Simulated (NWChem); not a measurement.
|  | SMILES | formula | geometry optimised at |
|---|---|---|---|
| A | [F][Bi]([TeH])[TeH] | BiH2Te2F | PBE-D3(BJ)/def2-SVP |
| B | [F][In]([I])[I] | InI2F | PBE0/def2-SVP |
| C | [Ba]([SH])[SH] | BaH2S2 | PBE-D3(BJ)/def2-SVP |
| D | [OH][Sn]([F])([F])[Br] | SnHOBrF2 | PBE0/def2-SVP |

Rank by dipole moment, lowest first, as NWChem gives it at N12/def2-SVP; def2 core potentials past Kr. Flexible species stand in one conformer each, which need not be the lowest.

D (1.32 D), B (1.93 D), A (2.91 D), C (9.08 D)
